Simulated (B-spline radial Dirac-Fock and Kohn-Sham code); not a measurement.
## Bk: non-radiative channels of the L3 vacancy

System: neutral berkelium in the configuration [Rn] 5f7 6d2 7s2 (an excited configuration).

Method: independent-particle rates on relativistic LDA orbitals of the hole state (multipoles up to L = 3, Coulomb Auger matrix elements, transition energies from Dirac-Fock). Computed with a radial finite-basis atomic code. Kinetic energies are configuration averages from the vacuum level; the two-hole energies are estimated from single-hole states.

| transition | kinetic energy (eV) | width (meV) | share (%) |
| --- | --- | --- | --- |
| L3-M1M3 | 7800.4 | 152 | 3.1 |
| L3-M2M3 | 8192.8 | 262 | 5.4 |
| L3-M3M3 | 9360.4 | 283 | 5.8 |
| L3-M3M4 | 9983.0 | 323 | 6.6 |
| L3-M3M5 | 10216.2 | 399 | 8.2 |
| L3-M4M5 | 10827.1 | 858 | 17.6 |
| L3-M5M5 | 11057.2 | 529 | 10.9 |
| L3-M4N5 | 14113.3 | 141 | 2.9 |
| L3-M5N4 | 14281.1 | 172 | 3.5 |
| L3-M5N5 | 14340.6 | 201 | 4.1 |

The listed channels hold 68 % of the non-radiative rate. Summed by principal shells, of 4.87 eV in all: LMM 62.2 %, LMN 27.6 %, LMO 5.6 %, LNN 2.8 %, LNO 1.2 %, LMP 0.5 %.
